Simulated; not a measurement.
Values are calculated unless marked as measured or tabulated.
Polarisability of the fluorine ion F6+, [He] 2s1, at imaginary frequency. Level of theory: non-relativistic Kohn-Sham, exchange-only LDA, spin-polarised, spherical densities, point nucleus; open shells are filled with parallel spins first (a radial shooting solver on a logarithmic mesh with Libxc functionals). Response by self-consistent Sternheimer equations with the Hartree and adiabatic exchange-only LDA kernel.

w (hartree),alpha1(iw) (bohr^3),alpha2(iw) (bohr^5)
0.00266,0.5927,0.08293
0.0143,0.5923,0.08293
0.0360,0.5902,0.08293
0.0697,0.5837,0.08291
0.118,0.5676,0.08286
0.186,0.5344,0.08276
0.280,0.4755,0.08254
0.413,0.3878,0.08207
0.605,0.2822,0.08111
0.892,0.1821,0.07907
1.35,0.1067,0.07465
2.12,0.05913,0.06509
3.59,0.03116,0.04647
6.94,0.01371,0.02123
17.5,0.003935,0.004347

Static values: alpha1 = 0.5927 bohr^3 (0.08782 angstrom^3; uncoupled 0.6977), alpha2 = 0.08293 bohr^5, alpha3 = 0.07473 bohr^7. C6 = 0.1577, C8 = 0.2094, triple-dipole C9 = 0.06742 atomic units. One-pole (London) frequency 4 C6 / (3 alpha1^2) = 0.599 hartree, against 6.312 for minus the highest occupied eigenvalue. The dipole shielding factor is 0.333, as the force sum rule N/Z = 0.333 demands.

Cost: the run behind this took 0.14 s of wall time on one thread (processor not recorded).
